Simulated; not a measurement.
Reaction (formal exchange of groups at a Ga–I bond): `[GaH2][I]` + `FCBCl` → `FC[B](Cl)[GaH2]` + HI

Isolated molecules relaxed with PBE0-D4/def2-TZVP; ΔE leaves out vibrations. CCSD(T)/CBS is the MP2 limit (def2-TZVPP, def2-QZVPP) plus CCSD(T) − MP2 in def2-TZVPP, frozen cores. DFT in def2-TZVPP. B3LYP here is the variant with VWN-RPA as its local correlation; programs differ in this. HSE06 is defined as in plane-wave codes. Elements past krypton have def2 core potentials. For Ga, I outer-core shells are correlated without core-valence functions, which leaves a few kJ/mol of doubt a bond. Scalar relativity is left out up to krypton. Each species was taken in one conformer, which may not be the lowest.

`[GaH2][I]`:

Z-matrix (Å, degrees):
```
Ga
I 1 2.491
H 1 1.558 2 115.9
H 1 1.558 2 115.9 3 -180.0
```

`FCBCl`:

Z-matrix (Å, degrees):
```
C
B 1 1.557
F 1 1.379 2 115.8
H 1 1.101 2 108.9 3 122.8
H 1 1.101 2 108.9 3 -122.8
Cl 2 1.731 1 122.1 3 0.0
H 2 1.193 1 119.3 3 -180.0
```

`FC[B](Cl)[GaH2]`:

```xyz
9

F    -0.505    1.332   -1.234
C    -0.229    1.366    0.134
B     0.149   -0.051    0.672
Cl    0.522   -0.163    2.382
Ga    0.186   -1.685   -0.631
H    -1.113    1.764    0.649
H     0.585    2.084    0.299
H    -1.093   -2.567   -0.867
H     1.497   -2.080   -1.403
```

HI:

Cartesian coordinates in Å:
```
I -0.481 0.610 0.210
H 0.481 -0.610 -0.210
```

(1) Is it downhill or uphill in electronic energy at CCSD(T)/CBS, and by how much? (An estimate is asked.)

(2) What do these levels give: HSE06-D4, PBE, revPBE, PBE0, B3LYP, r2SCANh, HSE06, BHLYP, RPA@PBE/def2-TZVPP, HF/def2-SVP, MP2/def2-SVP, MP2/def2-QZVPP? (Estimate.)

(3) What do rigid-rotor, harmonic-oscillator terms from PBE0-D4/def2-TZVP frequencies (298.15 K, 1 bar) make of the CCSD(T)/CBS value? (Best estimate.)

Largest T1 diagnostic among the species: 0.013.

Answers

(1) The calculation gave: Uphill: ΔE = +146.7 kJ/mol.

(2) The program gave: HSE06-D4 147.3, PBE 141.6, revPBE 142.6, PBE0 149.3, B3LYP 150.8, r2SCANh 152.2, HSE06 149.8, BHLYP 159.5, RPA@PBE/def2-TZVPP 137.1, HF/def2-SVP 170.0, MP2/def2-SVP 156.1, MP2/def2-QZVPP 156.1 kJ/mol.

(3) The calculation gave: ΔZPE = -10.3 kJ/mol, ΔH = +139.9 kJ/mol, ΔS = -5 J/(mol·K), ΔG = +141.4 kJ/mol.

From BLYP to BHLYP (50 % exact exchange), in def2-TZVPP and without D4, ΔE moves by +14.4 kJ/mol. In def2-TZVPP, CCSD(T) changes the Hartree–Fock value by −29.2 kJ/mol (the triples alone add −2.0 kJ/mol) and MP2 changes it by −18.9 kJ/mol.

Wall times of runs on species here (2 to 9 atoms): HSE06-D4/def2-TZVPP single point, 1.6 s on 2 threads; PBE0-D4/def2-TZVPP single point (4 runs), 0.35 to 6.5 s each on 2 to 4 threads; CCSD(T)/def2-QZVPP single point, 2.6 s on 2 threads; MP2/def2-QZVPP single point (3 runs), 6.5 to 51 s each on 2 to 4 threads; CCSD(T)/def2-TZVPP single point (4 runs), 0.8 s to 3.6 min each on 2 to 4 threads; PBE0-D4/def2-TZVP vibrational analysis (4 runs), 3.6 s to 5.1 min each on 2 to 4 threads. They ran on Arm Neoverse V1 or Intel Xeon at 2.5 GHz (where recorded). Some hosts were shared with other jobs. The program was a development build.
